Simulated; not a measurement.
HGa (SMILES [GaH]), singlet, geometry from GFN2-xTB (such geometries of metal compounds can be far from the true shape).

The program was given this input:
Input:
```yaml
crystal:
  periodic: [false, false, false]
  atoms:
    - {symbol: Ga, position_ang: [-0.00000000, -0.00000000, -0.05952365]}
    - {symbol: H, position_ang: [0.00000000, 0.00000000, 1.84523317]}
basis:
  gaussian:
    orbitals: STO-3G
hamiltonian:
  xc: {name: wB97X-V}
accuracy: high
```

Question: Give the total energy at the level WB97X-V/STO-3G.

Answer: -1902.532795 Ha

Question: Give the number of basis functions at the level WB97X-V/STO-3G.

Answer: 19

Question: Roughly what does it cost on one core?

Answer: very roughly 30 core-seconds.
